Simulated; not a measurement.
Reactions of CH3BrSn, SMILES `[CH3][Sn][Br]`.

Calculated with an electronic-structure code (gas phase, PBE0-D4/def2-TZVP geometries, no zero-point term in ΔE). CCSD(T)/CBS is the MP2 limit (def2-TZVPP, def2-QZVPP) plus CCSD(T) − MP2 in def2-TZVPP, frozen cores. This one scheme is used for every species. Elements past krypton have def2 core potentials. For Br, Sn outer-core shells are correlated without core-valence functions, which leaves a few kJ/mol of doubt a bond. Scalar relativity is left out up to krypton. One conformer a species, not always the lowest.

```csv
reaction,CCSD(T)/CBS(def2) (eV)
`[CH3][Sn][Br]` + `N[SiH]1[SiH2]O[SiH2]1` → `[NH2][Sn][Br]` + `C[SiH]1[SiH2]O[SiH2]1`,?
`[CH3][Sn][Br]` + H₂O → `[OH][Sn][Br]` + CH₄,-0.98
`[CH3][Sn][Br]` + CH₃OH → `C[O][Sn][Br]` + CH₄,-1.15
`[CH3][Sn][Br]` + NH₃ → `[NH2][Sn][Br]` + CH₄,-0.82
`[CH3][Sn][Br]` + H₂O → `[CH3][Sn][OH]` + HBr,0.93
```

**Question.** Fill in the missing values. (An estimate is asked.)

**Answer.** Computed: `[CH3][Sn][Br]` + `N[SiH]1[SiH2]O[SiH2]1` → `[NH2][Sn][Br]` + `C[SiH]1[SiH2]O[SiH2]1`: -0.38 eV.

Largest T1 diagnostic: 0.016, for `[CH3][Sn][OH]`.

Wall times of runs on species here (2 to 13 atoms): PBE0-D4/def2-TZVPP single point (12 runs), 0.2 to 5.5 s each; PBE0-D4/def2-TZVP vibrational analysis (11 runs), 0.8 s to 3.5 min each. They ran on 2 to 4 threads of various AMD EPYC and Arm Neoverse processors (where recorded). Some hosts were shared with other jobs. The program was a development build.
